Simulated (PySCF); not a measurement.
Isomers of C5H4FN. The calculation used TDDFT wB97X-D/def2-SVPD, vertical, gas phase, core orbitals frozen in the response (PySCF). Geometries: GFN2-xTB; one conformer of each isolated species. Triplets are in the Tamm–Dancoff approximation.

A. `N#CC#CCCF`
B. `n1cccc(F)c1`
C. `Fc1ccncc1`

Lowest singlet levels (six at most, fewer where fewer were computed) with oscillator strengths:

1. 5.05 eV (f 0.004); 5.53 eV (f 0.060); 5.61 eV (f 0.000); 6.49 eV (f 0.028); 7.48 eV (f 0.494); 7.65 eV (f 0.473); T1 4.37 eV
2. 5.30 eV (f 0.000); 5.32 eV (f 0.004); 5.79 eV (f 0.010); 6.53 eV (f 0.013); 7.37 eV (f 0.507); 7.51 eV (f 0.521); T1 4.47 eV
3. 5.21 eV (f 0.000); 5.46 eV (f 0.001); 5.48 eV (f 0.000); 7.88 eV (f 0.000); 8.03 eV (f 0.011); 8.06 eV (f 0.125); T1 4.32 eV

Question: Match each spectrum to its molecule.

Answer: 1 = B, 2 = C, 3 = A.
- A: S1 at 5.21 eV, HOMO→LUMO (72%), HOMO-1→LUMO+1 (25%); Löwdin shares by element: HOMO (one of a set within 0.03 eV) carbon 68% or more, nitrogen 21%; LUMO carbon 63% or more, nitrogen 23%; HOMO -10.46 and LUMO 0.31 eV.
- B: S1 at 5.05 eV, HOMO-1→LUMO (98%); Löwdin shares by element: HOMO carbon 73% or more (atoms not listed hold the other 27%); LUMO carbon 53% or more, nitrogen 22% (atoms not listed hold the other 25%); HOMO -9.51 and LUMO 0.61 eV; point group Cs, 1 of its 6 listed states under f = 0.0005.
- C: S1 at 5.30 eV, HOMO→LUMO (99%); Löwdin shares by element: HOMO nitrogen 62%, carbon 25% or more; LUMO (one of a set within 0.03 eV) carbon 74% or more (atoms not listed hold the other 26%); HOMO -9.64 and LUMO 0.92 eV; point group C2v, 1 of its 6 listed states under f = 0.0005.
A and C have S1 within 0.10 eV of each other; their strongest listed levels stand at 8.06 eV (f 0.125) and 7.51 eV (f 0.521).

Time and hardware: 3 timed runs behind this (TDDFT wB97X-D/def2-SVPD; inputs of 11 atoms) took 24 to 56 s of wall time each, on one thread of AMD EPYC (where recorded). Some hosts were shared with other jobs, which can slow a run.
